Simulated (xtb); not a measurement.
I2Sn, charge +3, doublet, geometry from GFN2-xTB of the parent state (such geometries of metal compounds can be far from the true shape) (a state made from the parent by changing its charge; the spin is typed, not shown lowest).

xtb was given this input:
```
$ xtb mol.xyz --gfn 1 --chrg 3 --uhf 1 --json

# file mol.xyz
3

Sn    -0.00242820    -0.00227352     1.36744649
I      0.99109659    -1.68231466    -0.64606286
I     -0.98880584     1.68445949    -0.64398100
```

### Question
What partial charges in atom order does GFN1-xTB in xtb give?

### Answer
Sn1 1.36, I2 0.82, I3 0.82

### Question
What is the computed total energy (GFN1-xTB)?

### Answer
-8.2155 Eh
